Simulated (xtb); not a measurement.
Cl3Te, doublet, geometry from GFN2-xTB of the parent state (a state made from the parent by changing its charge; the spin is typed, not shown lowest); xtb with GFN2-xTB.

Input for xtb:
```
$ xtb mol.xyz --gfn 2 --chrg 0 --uhf 1 --json

# file mol.xyz
4

Te     0.08225096     0.43564390     0.27167275
Cl     1.90482649    -0.61409172    -0.60663619
Cl    -0.91590711    -1.30425174     1.35407593
Cl    -1.24051054     0.58578566    -1.57843873
```

Question: Write the output that xtb gives for this input, abridged.

Answer: 
```
   ID    Z sym.   atoms
    1   52 Te     1
    2   17 Cl     2-4

           -------------------------------------------------
          |                Calculation Setup                |
           -------------------------------------------------

           -------------------------------------------------
          |                 G F N 2 - x T B                 |
           -------------------------------------------------

          ...................................................
          :                      SETUP                      :
          :.................................................:
          :  # basis functions                  40          :
          :  # atomic orbitals                  36          :
          :  # shells                           12          :
          :  # electrons                        27          :
          :  max. iterations                   250          :
          :  Hamiltonian                  GFN2-xTB          :
          :  restarted?                      false          :
          :  GBSA solvation                  false          :
          :  PC potential                    false          :
          :  electronic temp.          300.0000000     K    :
          :  accuracy                    1.0000000          :
          :  -> integral cutoff          0.2500000E+02      :
          :  -> integral neglect         0.1000000E-07      :
          :  -> SCF convergence          0.1000000E-05 Eh   :
          :  -> wf. convergence          0.1000000E-03 e    :
          :  Broyden damping             0.4000000          :
          :  net charge                          0          :
          :  unpaired electrons                  1          :
          ...................................................

 iter      E             dE          RMSdq      gap      omega  full diag
   1    -16.4150214 -0.164150E+02  0.107E+01    0.00       0.0  T
   2    -15.7364887  0.678533E+00  0.127E+01    0.00       1.0  T
   3    -16.7494644 -0.101298E+01  0.436E+00    0.00       1.0  T
   4    -16.6930388  0.564256E-01  0.277E+00    0.00       1.0  T
   5    -16.7516552 -0.586163E-01  0.388E-01    0.00       1.0  T
   6    -16.7509743  0.680816E-03  0.340E-01    0.00       1.0  T
   7    -16.7517783 -0.803970E-03  0.104E-01    0.00       1.0  T
   8    -16.7517907 -0.123952E-04  0.316E-02    0.00       1.6  T
   9    -16.7517888  0.191906E-05  0.242E-02    0.00       2.1  T
[...]
         :: total energy             -16.743995048090 Eh    ::
[...]
        24                         -0.0112262              -0.3055
        25                         -0.0112166              -0.3052
       ...                                ...                  ...
        36                          0.8864909              24.1226
      -------------------------------------------------------------
                  HL-Gap            0.0000000 Eh            0.0000 eV
             Fermi-level           -0.3215667 Eh           -8.7503 eV

     #   Z          covCN         q      C6AA      α(0)
     1  52 Te       2.481     0.237   403.020    37.103
     2  17 Cl       0.827    -0.079   101.529    15.414
     3  17 Cl       0.827    -0.079   101.529    15.414
     4  17 Cl       0.827    -0.079   101.529    15.414

 Mol. C6AA /au·bohr⁶  :       2514.337862
 Mol. C8AA /au·bohr⁸  :     156970.687188
 Mol. α(0) /au        :         83.346732

Wiberg/Mayer (AO) data.
largest (>0.10) Wiberg bond orders for each atom

 ---------------------------------------------------------------------------
     #   Z sym  total        # sym  WBO       # sym  WBO       # sym  WBO
 ---------------------------------------------------------------------------
     1  52 Te   3.468 --     4 Cl   1.156     3 Cl   1.156     2 Cl   1.156
     2  17 Cl   1.298 --     1 Te   1.156
     3  17 Cl   1.298 --     1 Te   1.156
     4  17 Cl   1.298 --     1 Te   1.156
 ---------------------------------------------------------------------------

Topologies differ in total number of bonds
Writing topology from bond orders to xtbtopo.mol

molecular dipole:
                 x           y           z       tot (Debye)
 q only:        0.074       0.394       0.245
   full:        0.087       0.461       0.288       1.400
molecular quadrupole (traceless):
                xx          xy          yy          xz          yz          zz
 q only:       -0.796       0.342       0.951       0.213       1.130      -0.156
  q+dip:       -1.104       0.474       1.320       0.296       1.567      -0.216
   full:       -1.517       0.652       1.814       0.407       2.154      -0.297

           -------------------------------------------------
          | TOTAL ENERGY              -16.743995048090 Eh   |
          | GRADIENT NORM               0.124383913071 Eh/α |
          | HOMO-LUMO GAP               0.000000167594 eV   |
           -------------------------------------------------

normal termination of xtb
```
